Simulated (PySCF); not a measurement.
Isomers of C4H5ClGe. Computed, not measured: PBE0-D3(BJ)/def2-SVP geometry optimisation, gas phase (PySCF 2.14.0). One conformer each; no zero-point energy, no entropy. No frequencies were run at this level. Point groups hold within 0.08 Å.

Problem. Order them by energy at this level, lowest first, and give relative energies in kcal/mol.
A. `ClC1=[CH][GeH2][CH]=C1`
B. `Cl[C]1=CC=[CH][GeH2]1`
C. `[Cl][GeH]1[CH]=CC=[CH]1`

Solution. C (0.0), A (29.0), B (31.0).

Neighbours under 2.5 kcal/mol apart (ClC1=[CH][GeH2][CH]=C1 and Cl[C]1=CC=[CH][GeH2]1) can change places with a better method, another conformer or zero-point energy.

| SMILES | E (Eh) | E rel (kcal/mol) | dipole (D) | point group | A, B, C (MHz) |
| --- | --- | --- | --- | --- | --- |
| [Cl][GeH]1[CH]=CC=[CH]1 | -2691.52834 | 0.0 | 2.36 | Cs | 4221, 1448, 1336 |
| ClC1=[CH][GeH2][CH]=C1 | -2691.48206 | 29.0 | 1.37 | Cs | 5660, 1014, 869.4 |
| Cl[C]1=CC=[CH][GeH2]1 | -2691.47892 | 31.0 | 1.41 | Cs | 3266, 1496, 1040 |

Problem. How do the relative energies change in single points at B3LYP/pcSseg-1 (no added dispersion term) on the same geometries?

Solution. 
```tsv
SMILES	PBE0-D3(BJ)/def2-SVP (kcal/mol)	B3LYP/pcSseg-1 (kcal/mol)	shift
[Cl][GeH]1[CH]=CC=[CH]1	0.0	0.0	0.0
ClC1=[CH][GeH2][CH]=C1	29.0	29.2	+0.2
Cl[C]1=CC=[CH][GeH2]1	31.0	31.1	+0.1
```

Each column counts from its own lowest isomer. The order is unchanged; the largest shift is 0.2 kcal/mol.

Wall-clock times with 11 atoms in the input: B3LYP/pcSseg-1 NMR shielding (3 runs), 16 to 27 s each; PBE0-D3(BJ)/def2-SVP geometry optimisation (3 runs), 62 s to 2.9 min each. They ran on one thread of various Arm Neoverse processors. This isn't a like-for-like benchmark. The hosts were shared with other jobs.
